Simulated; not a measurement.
`[BH2][Al]([NH2])[C](=C)Cl` + `CCF` → `[BH2][Al]([CH3])[NH2]` + `C=C(Cl)CF`  (formal exchange of groups at the Al–C bond)

Computed with an electronic-structure code on PBE0-D4/def2-TZVP structures; ΔE is electronic, products minus reactants. CBS: MP2 limit from def2 TZ/QZ plus the TZ coupled-cluster correction, frozen cores. Functionals use def2-TZVPP. B3LYP here is the variant with VWN-RPA as its local correlation; programs differ in this. HSE06 is defined as in plane-wave codes. Each species was taken in one conformer, which may not be the lowest.

| level | ΔE (kJ/mol) |
| --- | --- |
| PBE0-D4 | 9.8 |
| r2SCAN0-D4 | 9.5 |
| PBE-QIDH | 9.7 |
| PBE | 8.5 |
| B3LYP | 12.4 |
| HSE06 | 8.4 |
| CCSD/def2-SVP | 11.9 |
| SCS-MP2/def2-TZVPP | 13.9 |

Q: What does CCSD(T)/CBS give? (An estimate is asked.)

A: Computed: +13.4 kJ/mol. The listed levels differ from it by -3.6, -3.9, -3.7, -4.9, -1.0, -5.0, -1.5, 0.5 kJ/mol.

Largest T1 diagnostic among the species: 0.012.

Leaving LDA and LC-ωPBE aside and taking each functional with its dispersion term where it has one, the values, not all of them listed here, spread over 6.6 kJ/mol, from B97M-V to BHLYP-D4. LDA lies −7.9 kJ/mol from PBE without D4. In def2-TZVPP, CCSD(T) changes the Hartree–Fock value by −5.6 kJ/mol (the triples alone add +0.1 kJ/mol) and MP2 changes it by −6.8 kJ/mol.

CCSD(T)/CBS has its own doubt, a few kJ/mol and more with outer-core shells, so smaller differences from it don't rank the levels.

Wall-clock times of runs on species here (8 to 12 atoms): LC-wPBE/def2-TZVPP single point (3 runs), 2.5 to 3.5 s each; CCSD(T)/def2-SVP single point (4 runs), 0.85 to 6 s each; B97M-V/def2-TZVPP single point (4 runs), 5.5 to 14 s each; CCSD(T)/def2-TZVPP single point (4 runs), 9.5 s to 4.8 min each. They ran on 2 to 4 threads of various Arm Neoverse and Intel Xeon processors (where recorded). Some hosts were shared, so the times are rough. The program was a development build.
